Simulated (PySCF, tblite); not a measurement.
Isomers of C3H6N2O2Si, one GFN2-xTB conformer each. Single-point energies are computed at PBE0/pcSseg-1 (PySCF, gas phase, no added dispersion term), electronic only.

```
              SMILES  GFN2-xTB relative energy (kcal/mol)
     N[SiH2]Oc1cnco1                                  0.0
     C[SiH2]Oc1ncno1                                 26.8
N#C[Si@@H](N)CC(=O)O                                 63.8
CC(=O)O[Si@@H](N)C#N                                 30.3
     [SiH3]OCc1ncon1                                 36.8
```

Conformers: `[NH2:1][SiH2:2][O:3][c:4]1[cH:5][n:6][cH:7][o:8]1` with H–N1–Si2–O3 -32° and -175°, N1–Si2–O3–C4 -176°, Si2–O3–C4–C5 -178°; `[CH3:1][SiH2:2][O:3][c:4]1[n:5][cH:6][n:7][o:8]1` with C1–Si2–O3–C4 -62°, Si2–O3–C4–N5 -1°; `[N:1]#[C:2][Si@@H:3]([NH2:4])[CH2:5][C:6](=[O:7])[OH:8]` with C2–Si3–N4–H 164° and -53°, C2–Si3–C5–C6 52°, Si3–C5–C6–O7 82°, C5–C6–O8–H 176°; `[CH3:1][C:2](=[O:3])[O:4][Si@@H:5]([NH2:6])[C:7]#[N:8]` with C1–C2–O4–Si5 -179°, C2–O4–Si5–N6 -29°, O4–Si5–N6–H 177° and 29°; `[SiH3:1][O:2][CH2:3][c:4]1[n:5][cH:6][o:7][n:8]1` with Si1–O2–C3–C4 47°, O2–C3–C4–N5 -57°.

**Question.** What does PBE0/pcSseg-1 give for the same structures?

**Answer.** 
```
              SMILES  PBE0/pcSseg-1 E (Eh)  PBE0/pcSseg-1 (kcal/mol)  GFN2-xTB (kcal/mol)  point group
CC(=O)O[Si@@H](N)C#N            -666.86222                       0.0                 30.3           C1
N#C[Si@@H](N)CC(=O)O            -666.83171                      19.1                 63.8           C1
     N[SiH2]Oc1cnco1            -666.81419                      30.1                  0.0            –
     C[SiH2]Oc1ncno1            -666.78137                      50.7                 26.8           C1
     [SiH3]OCc1ncon1            -666.74583                      73.0                 36.8           C1
```

GFN2-xTB puts N[SiH2]Oc1cnco1 lowest instead; measured from each level's own lowest isomer, the values differ by up to 44.7 kcal/mol (N#C[Si@@H](N)CC(=O)O: 63.8 against 19.1). As drawn, the lowest has a C=O bond, a C≡N group and an N–H bond, which the highest lacks; the highest has an aromatic ring and an N–O linkage, which the lowest lacks.

**Question.** Which frontier levels, dipoles and rotational constants go with these structures?

**Answer.** 
```tsv
SMILES	HOMO (eV, PBE0/pcSseg-1)	LUMO (eV)	dipole (D)	A, B, C (MHz)
CC(=O)O[Si@@H](N)C#N	-8.22	-0.83	3.30	2627, 1144, 964.8
N#C[Si@@H](N)CC(=O)O	-8.10	-0.67	4.30	2290, 1263, 954.7
N[SiH2]Oc1cnco1	-6.45	0.28	3.61	6592, 939.7, 831.1
C[SiH2]Oc1ncno1	-7.85	-0.29	3.37	4577, 1083, 953.6
[SiH3]OCc1ncon1	-8.32	-1.12	2.09	4183, 1133, 952.0
```

**Question.** What happens when harmonic zero-point energies from GFN2-xTB frequencies are added?

**Answer.** 
```tsv
SMILES	ZPE (kcal/mol)	electronic (kcal/mol)	with ZPE (kcal/mol)
CC(=O)O[Si@@H](N)C#N	58.1	0.0	0.0
N#C[Si@@H](N)CC(=O)O	58.3	19.1	19.4
N[SiH2]Oc1cnco1	58.6	30.1	30.7
C[SiH2]Oc1ncno1	58.6	50.7	51.2
[SiH3]OCc1ncon1	57.5	73.0	72.4
```

The zero-point energies span 1.1 kcal/mol. The order is unchanged.

Wall times with 14 atoms in the input: PBE0/pcSseg-1 NMR shielding in PySCF (5 runs), 40 s to 1.8 min each. They ran on one thread of Arm Neoverse N1 or Intel Xeon at 2.5 GHz. The times give a sense of scale. The hosts were shared with other jobs, which can slow a run.
